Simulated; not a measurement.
Frontier orbitals of `C=CB(C)Cl`.

Total charge 0; spin multiplicity 1. Geometry: relaxed with PBE0-D4/def2-TZVP. It is one conformer, not always the lowest. Basis def2-TZVPP.

Orbital energies of one run (eV). Highest occupied ones, from the top: -9.54, -9.79, -10.95, -11.01, -11.66, -12.40, -13.00, -13.85, -14.24, -15.44, -18.11, -21.40, -23.21, -24.85. Empty: -0.69, 1.73, 2.62, 2.80, 3.11, 3.63.

Problem. Which functional gave them?
A. r2SCAN
B. CAM-B3LYP
C. BHLYP
D. ωB97M-V

Solution. B. HOMO energies: CAM-B3LYP -9.54, ωB97M-V -10.45, r2SCAN -7.29, BHLYP -9.16 eV.

Wall-clock time of a run on this molecule: PBE0-D4/def2-TZVP vibrational analysis, 2 min. It ran on 4 threads of Arm Neoverse V2. Shared host; development build.
